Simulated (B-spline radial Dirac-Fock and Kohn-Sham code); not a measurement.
# X-ray scattering factor of Al⁵⁺

System: Al⁵⁺ in the configuration [He] 2s2 2p4.

Calculated with a radial B-spline solver, using relativistic Hartree-Fock (Dirac-Fock) wave functions, averaged over the configuration. f₀ is the Fourier transform of the spherical electron density, S the Waller-Hartree incoherent function, and s = sin θ/λ. The electron scattering factor follows from the Mott-Bethe formula f_e = 0.023934 Å⁻¹·(Z − f₀)/s².

```csv
s (Å⁻¹),f₀,S,f_e (Å)
0,8.000,0.000,–
0.03,7.985,0.019,133.366
0.04,7.973,0.034,75.193
0.05,7.958,0.053,48.267
0.06,7.940,0.076,33.640
0.07,7.919,0.103,24.820
0.09,7.866,0.170,15.169
0.11,7.801,0.251,10.283
0.13,7.725,0.347,7.471
0.16,7.589,0.517,5.059
0.19,7.429,0.713,3.694
0.24,7.118,1.090,2.444
0.29,6.761,1.511,1.775
0.35,6.292,2.048,1.311
0.42,5.716,2.681,0.988
0.52,4.898,3.531,0.717
0.63,4.076,4.327,0.538
0.76,3.271,5.050,0.403
0.93,2.512,5.692,0.290
1.13,1.962,6.156,0.207
1.38,1.595,6.518,0.143
1.68,1.367,6.829,0.099
2.04,1.188,7.128,0.068
```

f₀ starts at the number of electrons, 8, and has fallen to half at s ≈ 0.64 Å⁻¹. The sum of ⟨r²⟩ over the electrons is 2.269 bohr². For an ion f_e diverges as s goes to zero, because of the net charge.
